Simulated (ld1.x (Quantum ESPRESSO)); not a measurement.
Fm: RRKJ pseudisation with PBE, scalar-relativistic reference atom.

ld1.x (Quantum ESPRESSO) 7.5 input, shortened:

```
&input
   title='Fm', zed=100., rel=1, dft='PBE', iswitch=3,
   config='[Rn] 5f11 6d1 7s2 7p0'
 /
 &inputp
   pseudotype=2, tm=.false., lloc=0,
   nlcc=.true., new_core_ps=.true., rcore=1.35
 /
3
6P  2  1   6.00   0.00  1.90  1.90  0.0
6D  3  2   1.00   0.00  2.25  2.25  0.0
6S  1  0   2.00   0.00  1.55  1.55  0.0
 &test
   configts(1)='6s2 6p6 6d1 7s2 7p0'
 /
```

Occupied shells without a wave of their own: 7s. They enter only through the test configuration that unscreens the potential, and ld1.x also counts them in the model core charge.

**Question.** Does the generator finish with these settings?

**Answer.** Yes, a potential is produced.

**Question.** Estimate the cutoffs (Ry, on a coarse ladder) from which the occupation-weighted sum of valence levels, in a spherical-Bessel basis at the reference potential, stays within 10 and 1 mRy of its value at 400 Ry.

**Answer.** 70 Ry and 110 Ry.

**Question.** Does the potential have ghost states?

**Answer.** No extra level below or beside the all-electron valence levels (p, d, s, f tested).

**Question.** Which valence shell sets the plane-wave cutoff?

**Answer.** 6s: its level needs 100 Ry to come within 1 mRy, against 60 Ry for 7s.

**Question.** Tests: 6s2 6p6 6d1 7s1 7p0; 6s2 6p6 6d1 7s0 7p0; 6s2 6p6 6d0 7s0 7p0; 6s2 6p6 6d2 7s0 7p0; 6s2 6p6 6d1.5 7s1.5 7p0; 6s2 6p6 6d2 7s1 7p0; 6s1 6p6 6d1 7s2 7p0. Which has the largest error in its energy relative to the reference configuration, and how large is it?

**Answer.** 6s2 6p6 6d0 7s0 7p0, with -2081 meV (all-electron minus pseudo) on +40.16 eV.

ld1.x takes every shell without a wave as core, so the model core holds the 7s electrons as well and exchange and correlation see them twice. This cancels in the reference configuration, but the file is broken for other ones, and its errors say nothing about a proper core correction.

The run behind this needed 2.8 s of wall time on one thread (processor not recorded).
